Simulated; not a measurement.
# Ligand exchange: C2H9ClSi2 + KNH2 → C2H11NSi2 + KCl

Gas-phase species: C2H9ClSi2 `CC[SiH]([SiH3])Cl`, singlet; KNH2 `[NH2][K]`, singlet; C2H11NSi2 `CC[SiH](N)[SiH3]`, singlet; KCl, singlet. The partners trade Cl for NH2: Si–Cl and K–NH2 bonds give way to Si–NH2 and K–Cl.

Shapes, held fixed at every level: PBE0-D4/def2-TZVP. Flexible molecules stand in one conformer, not always the lowest. Programs: an electronic-structure code. Electronic energies: no zero-point or thermal term.

| level | kind | ΔE (kJ/mol) | less CCSD(T)/def2-TZVPP |
| --- | --- | --- | --- |
| HF/def2-TZVPP | Hartree–Fock | -214.7 | -34.3 |
| PBE0-D4/def2-TZVPP | global hybrid | -181.2 | -0.8 |
| wB97M-V/def2-TZVPP | range-separated hybrid | -181.2 | -0.8 |
| B2PLYP/def2-TZVPP | double hybrid | -180.3 | +0.1 |
| MP2/def2-TZVPP | perturbation theory | -177.0 | +3.4 |
| CCSD/def2-TZVPP | coupled cluster or CI | -185.8 | -5.4 |
| CCSD(T)/def2-TZVPP | coupled cluster or CI | -180.4 | 0.0 |

The highest level, CCSD(T)/def2-TZVPP, gives ΔE = -180.4 kJ/mol; the levels span -214.7 to -177.0. The column of differences is taken from that level and isn't an error. No measured value is set beside it here. Outer-core shells of K are correlated, in sets that cover them unevenly. Sets without diffuse functions underbind ionic bonds of s-block metals.

Run times: 19 timed runs behind this (inputs of 2 to 16 atoms) took 0.91 to 86 s of wall time each (median 5.5 s), on 2 threads of AMD EPYC 7R13 (where recorded), plus one NVIDIA H100 GPU for 9 of the runs. Some hosts and some GPUs were shared with other jobs. The program was a development build.
